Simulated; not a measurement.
## Molecular dynamics of C₂H₁₀OSi₂

The input (input.yaml):

```yaml
crystal:
  periodic: [false, false, false]
  atoms:
    - { symbol: C, position_ang: [-2.171813, -0.736367, -0.944269] }
    - { symbol: C, position_ang: [-0.86573, -0.3317, -0.238504] }
    - { symbol: O, position_ang: [0.188304, -0.076989, -1.23895] }
    - { symbol: Si, position_ang: [1.902679, -0.197206, -0.357383] }
    - { symbol: Si, position_ang: [1.65588, 0.955131, 1.577062] }
    - { symbol: H, position_ang: [-2.033143, -1.67347, -1.506499] }
    - { symbol: H, position_ang: [-2.966692, -0.888411, -0.196247] }
    - { symbol: H, position_ang: [-2.491041, 0.051833, -1.644143] }
    - { symbol: H, position_ang: [-0.543753, -1.130044, 0.471437] }
    - { symbol: H, position_ang: [-1.012166, 0.600393, 0.354414] }
    - { symbol: H, position_ang: [0.881585, -1.122538, -1.225376] }
    - { symbol: H, position_ang: [2.563417, 0.818063, -1.193259] }
    - { symbol: H, position_ang: [1.111445, 2.294028, 1.42014] }
    - { symbol: H, position_ang: [0.80731, 0.277597, 2.539395] }
    - { symbol: H, position_ang: [2.951718, 1.108981, 2.211384] }
basis:
  gaussian: { orbitals: STO-3G }
hamiltonian:
  xc: lda
md:
  timestep: 0.5
  n_steps: 200
  ensemble: nve
  temperature: 100.0
  initial_velocities: maxwell_boltzmann
  seed: 7684
```

Command:

```bash
$ dft run input.yaml --threads 1 --pin off --max-ram 2048MiB --backend cpu --events-out ev --progress --plain --runs-dir out
```

It starts at the highest image of a converged band. Of that band: Neighbouring images differ by up to 1.7 eV, so the band resolves the path poorly. A vibrational analysis at the climbing image gives one clearly imaginary mode, 696i cm⁻¹: a first-order saddle point.

Output, in part (one step line in 4, the closing report, with atoms numbered from 0):

```
md step     0: t =     0.00 fs  T =   100.0 K  F+E_penalty+E_count = -19698.53735397 eV  E_kin = 0.168038 eV  conserved = -19698.36931597 eV  (23 SCF iters)
md step     4: t =     2.00 fs  T =    71.0 K  F+E_penalty+E_count = -19698.48782621 eV  E_kin = 0.119294 eV  conserved = -19698.36853189 eV  (21 SCF iters)
md step     8: t =     4.00 fs  T =    58.4 K  F+E_penalty+E_count = -19698.46682606 eV  E_kin = 0.098188 eV  conserved = -19698.36863842 eV  (22 SCF iters)
md step    12: t =     6.00 fs  T =    61.9 K  F+E_penalty+E_count = -19698.47291381 eV  E_kin = 0.104064 eV  conserved = -19698.36885008 eV  (20 SCF iters)
md step    16: t =     8.00 fs  T =    59.0 K  F+E_penalty+E_count = -19698.46775515 eV  E_kin = 0.099174 eV  conserved = -19698.36858113 eV  (20 SCF iters)
md step    20: t =    10.00 fs  T =    71.5 K  F+E_penalty+E_count = -19698.48900048 eV  E_kin = 0.120101 eV  conserved = -19698.36889926 eV  (21 SCF iters)
md step    24: t =    12.00 fs  T =    72.8 K  F+E_penalty+E_count = -19698.49099969 eV  E_kin = 0.122332 eV  conserved = -19698.36866785 eV  (21 SCF iters)
md step    28: t =    14.00 fs  T =    77.3 K  F+E_penalty+E_count = -19698.49882160 eV  E_kin = 0.129901 eV  conserved = -19698.36892106 eV  (21 SCF iters)
md step    32: t =    16.00 fs  T =    66.1 K  F+E_penalty+E_count = -19698.47963181 eV  E_kin = 0.111052 eV  conserved = -19698.36857976 eV  (21 SCF iters)
md step    36: t =    18.00 fs  T =    76.0 K  F+E_penalty+E_count = -19698.49636882 eV  E_kin = 0.127780 eV  conserved = -19698.36858871 eV  (21 SCF iters)
md step    40: t =    20.00 fs  T =   100.2 K  F+E_penalty+E_count = -19698.53756666 eV  E_kin = 0.168417 eV  conserved = -19698.36914991 eV  (27 SCF iters)
md step    44: t =    22.00 fs  T =    85.7 K  F+E_penalty+E_count = -19698.51244070 eV  E_kin = 0.143966 eV  conserved = -19698.36847453 eV  (27 SCF iters)
md step    48: t =    24.00 fs  T =    96.6 K  F+E_penalty+E_count = -19698.53116618 eV  E_kin = 0.162382 eV  conserved = -19698.36878450 eV  (27 SCF iters)
md step    52: t =    26.00 fs  T =   109.4 K  F+E_penalty+E_count = -19698.55265717 eV  E_kin = 0.183826 eV  conserved = -19698.36883102 eV  (27 SCF iters)
md step    56: t =    28.00 fs  T =   117.2 K  F+E_penalty+E_count = -19698.56553664 eV  E_kin = 0.196935 eV  conserved = -19698.36860200 eV  (27 SCF iters)
md step    60: t =    30.00 fs  T =   141.5 K  F+E_penalty+E_count = -19698.60669472 eV  E_kin = 0.237773 eV  conserved = -19698.36892160 eV  (27 SCF iters)
md step    64: t =    32.00 fs  T =   152.6 K  F+E_penalty+E_count = -19698.62514507 eV  E_kin = 0.256375 eV  conserved = -19698.36877041 eV  (27 SCF iters)
md step    68: t =    34.00 fs  T =   158.7 K  F+E_penalty+E_count = -19698.63562937 eV  E_kin = 0.266722 eV  conserved = -19698.36890696 eV  (27 SCF iters)
md step    72: t =    36.00 fs  T =   150.1 K  F+E_penalty+E_count = -19698.62100524 eV  E_kin = 0.252297 eV  conserved = -19698.36870831 eV  (27 SCF iters)
md step    76: t =    38.00 fs  T =   152.3 K  F+E_penalty+E_count = -19698.62473892 eV  E_kin = 0.255980 eV  conserved = -19698.36875886 eV  (27 SCF iters)
md step    80: t =    40.00 fs  T =   158.7 K  F+E_penalty+E_count = -19698.63572698 eV  E_kin = 0.266654 eV  conserved = -19698.36907308 eV  (27 SCF iters)
md step    84: t =    42.00 fs  T =   137.4 K  F+E_penalty+E_count = -19698.59952173 eV  E_kin = 0.230923 eV  conserved = -19698.36859906 eV  (27 SCF iters)
md step    88: t =    44.00 fs  T =   128.3 K  F+E_penalty+E_count = -19698.58455362 eV  E_kin = 0.215626 eV  conserved = -19698.36892747 eV  (27 SCF iters)
md step    92: t =    46.00 fs  T =   107.8 K  F+E_penalty+E_count = -19698.54973970 eV  E_kin = 0.181115 eV  conserved = -19698.36862451 eV  (21 SCF iters)
md step    96: t =    48.00 fs  T =   106.3 K  F+E_penalty+E_count = -19698.54720043 eV  E_kin = 0.178543 eV  conserved = -19698.36865716 eV  (20 SCF iters)
md step   100: t =    50.00 fs  T =   120.2 K  F+E_penalty+E_count = -19698.57089310 eV  E_kin = 0.201915 eV  conserved = -19698.36897775 eV  (20 SCF iters)
md step   104: t =    52.00 fs  T =   117.9 K  F+E_penalty+E_count = -19698.56668789 eV  E_kin = 0.198077 eV  conserved = -19698.36861116 eV  (19 SCF iters)
md step   108: t =    54.00 fs  T =   128.0 K  F+E_penalty+E_count = -19698.58401128 eV  E_kin = 0.215055 eV  conserved = -19698.36895590 eV  (20 SCF iters)
md step   112: t =    56.00 fs  T =   126.5 K  F+E_penalty+E_count = -19698.58107541 eV  E_kin = 0.212518 eV  conserved = -19698.36855727 eV  (20 SCF iters)
md step   116: t =    58.00 fs  T =   147.4 K  F+E_penalty+E_count = -19698.61651219 eV  E_kin = 0.247664 eV  conserved = -19698.36884828 eV  (20 SCF iters)
md step   120: t =    60.00 fs  T =   165.6 K  F+E_penalty+E_count = -19698.64714305 eV  E_kin = 0.278323 eV  conserved = -19698.36882003 eV  (20 SCF iters)
md step   124: t =    62.00 fs  T =   176.1 K  F+E_penalty+E_count = -19698.66483022 eV  E_kin = 0.295974 eV  conserved = -19698.36885591 eV  (27 SCF iters)
md step   128: t =    64.00 fs  T =   174.4 K  F+E_penalty+E_count = -19698.66211154 eV  E_kin = 0.293117 eV  conserved = -19698.36899435 eV  (27 SCF iters)
md step   132: t =    66.00 fs  T =   153.0 K  F+E_penalty+E_count = -19698.62556844 eV  E_kin = 0.257019 eV  conserved = -19698.36854976 eV  (21 SCF iters)
md step   136: t =    68.00 fs  T =   156.1 K  F+E_penalty+E_count = -19698.63121997 eV  E_kin = 0.262332 eV  conserved = -19698.36888826 eV  (20 SCF iters)
md step   140: t =    70.00 fs  T =   153.5 K  F+E_penalty+E_count = -19698.62681388 eV  E_kin = 0.257958 eV  conserved = -19698.36885634 eV  (21 SCF iters)
md step   144: t =    72.00 fs  T =   140.6 K  F+E_penalty+E_count = -19698.60505674 eV  E_kin = 0.236313 eV  conserved = -19698.36874424 eV  (23 SCF iters)
md step   148: t =    74.00 fs  T =   132.4 K  F+E_penalty+E_count = -19698.59136878 eV  E_kin = 0.222538 eV  conserved = -19698.36883054 eV  (20 SCF iters)
md step   152: t =    76.00 fs  T =   120.9 K  F+E_penalty+E_count = -19698.57197259 eV  E_kin = 0.203195 eV  conserved = -19698.36877796 eV  (20 SCF iters)
md step   156: t =    78.00 fs  T =   112.6 K  F+E_penalty+E_count = -19698.55781999 eV  E_kin = 0.189167 eV  conserved = -19698.36865270 eV  (20 SCF iters)
md step   160: t =    80.00 fs  T =   121.8 K  F+E_penalty+E_count = -19698.57339020 eV  E_kin = 0.204606 eV  conserved = -19698.36878438 eV  (20 SCF iters)
md step   164: t =    82.00 fs  T =   133.2 K  F+E_penalty+E_count = -19698.59264638 eV  E_kin = 0.223780 eV  conserved = -19698.36886651 eV  (20 SCF iters)
md step   168: t =    84.00 fs  T =   132.8 K  F+E_penalty+E_count = -19698.59212981 eV  E_kin = 0.223215 eV  conserved = -19698.36891470 eV  (27 SCF iters)
md step   172: t =    86.00 fs  T =   120.6 K  F+E_penalty+E_count = -19698.57131365 eV  E_kin = 0.202693 eV  conserved = -19698.36862082 eV  (27 SCF iters)
md step   176: t =    88.00 fs  T =   126.3 K  F+E_penalty+E_count = -19698.58113627 eV  E_kin = 0.212310 eV  conserved = -19698.36882661 eV  (27 SCF iters)
md step   180: t =    90.00 fs  T =   126.0 K  F+E_penalty+E_count = -19698.58079762 eV  E_kin = 0.211803 eV  conserved = -19698.36899454 eV  (27 SCF iters)
md step   184: t =    92.00 fs  T =   106.4 K  F+E_penalty+E_count = -19698.54742733 eV  E_kin = 0.178864 eV  conserved = -19698.36856298 eV  (21 SCF iters)
md step   188: t =    94.00 fs  T =   108.7 K  F+E_penalty+E_count = -19698.55171369 eV  E_kin = 0.182710 eV  conserved = -19698.36900392 eV  (21 SCF iters)
md step   192: t =    96.00 fs  T =    95.8 K  F+E_penalty+E_count = -19698.52970710 eV  E_kin = 0.161034 eV  conserved = -19698.36867286 eV  (21 SCF iters)
md step   196: t =    98.00 fs  T =    92.9 K  F+E_penalty+E_count = -19698.52489113 eV  E_kin = 0.156156 eV  conserved = -19698.36873475 eV  (20 SCF iters)
md step   200: t =   100.00 fs  T =   102.3 K  F+E_penalty+E_count = -19698.54062063 eV  E_kin = 0.171885 eV  conserved = -19698.36873581 eV  (24 SCF iters)
Total energy: -19698.54064621 eV, -723.9080165977 hartree
Atom 0 at    -2.133518    -0.451850    -0.943424 Å, force    -0.567165     0.645817    -0.041274 eV/Å
Atom 1 at    -0.885826    -0.550224    -0.076776 Å, force     0.287077     0.537084    -0.087954 eV/Å
Atom 2 at     0.219589    -0.161168    -0.980196 Å, force     0.303540     0.151309     0.016839 eV/Å
Atom 3 at     2.111887    -0.207736    -0.402112 Å, force    -0.065746    -0.220566    -1.085554 eV/Å
Atom 4 at     1.495870     0.939490     1.437720 Å, force     0.352682     0.405123     0.872612 eV/Å
Atom 5 at    -2.130578    -1.174257    -1.774401 Å, force    -0.021842    -0.326985     0.159320 eV/Å
Atom 6 at    -3.034916    -0.572950    -0.327475 Å, force    -0.178283    -0.219055    -0.048257 eV/Å
Atom 7 at    -2.180317     0.555090    -1.405722 Å, force     0.027896    -0.128322     0.236673 eV/Å
Atom 8 at    -0.713428    -1.556762     0.351281 Å, force     0.000575    -0.385605    -0.006678 eV/Å
Atom 9 at    -0.865242     0.194194     0.774105 Å, force    -0.056262    -0.395594    -0.698379 eV/Å
Atom 10 at     0.004254    -0.651321    -1.863477 Å, force     0.402544     0.058431     0.535627 eV/Å
Atom 11 at     2.247722     1.074248    -1.213139 Å, force     0.014067    -0.372824     0.415077 eV/Å
Atom 12 at     0.305632     1.699310     1.174354 Å, force    -0.481402     0.395708     0.090370 eV/Å
Atom 13 at     1.141616     0.120299     2.592827 Å, force    -0.026823     0.030173    -0.156330 eV/Å
Atom 14 at     2.409786     1.927508     2.007372 Å, force     0.009140    -0.174692    -0.202092 eV/Å
Dipole moment:    -0.921896    -0.383679    -0.473723 e Å
```

All steps were run. The conserved energy stayed within 0.063 meV per atom of its start (net change 0.039 meV per atom), so the integration is sound. The system heated up, since it started high on the potential surface and ran downhill. A run of 0.1 ps of so small a system gives no equilibrium averages. The orbitals stay closed-shell, which can raise the energy where a bond breaks towards radicals; this wasn't checked here. Limits of this set-up: minimal basis.

The step under study would form O3–H11 and break Si4–H11. These pairs go: O3–H11 1.25 → 1.03 Å, Si4–H11 1.63 → 2.60 Å. In the last frame they stand as after the step (other bonds may differ from the relaxed reactants and products). It ends as one piece, C2H10OSi2. Pairs count as bonded within 1.25 times the sum of covalent radii (0.12 Å more for H–H).

Last frame:

```xyz
15
Properties=species:S:1:pos:R:3
C -2.134 -0.452 -0.943
C -0.886 -0.550 -0.077
O 0.220 -0.161 -0.980
Si 2.112 -0.208 -0.402
Si 1.496 0.940 1.438
H -2.131 -1.174 -1.774
H -3.035 -0.573 -0.328
H -2.180 0.555 -1.406
H -0.713 -1.557 0.351
H -0.865 0.194 0.774
H 0.004 -0.651 -1.863
H 2.248 1.074 -1.213
H 0.306 1.699 1.174
H 1.142 0.120 2.593
H 2.410 1.927 2.007
```

The run took 6.3 min on 1 thread of Arm Neoverse V2 (shared host), peak memory 0.098 GiB.
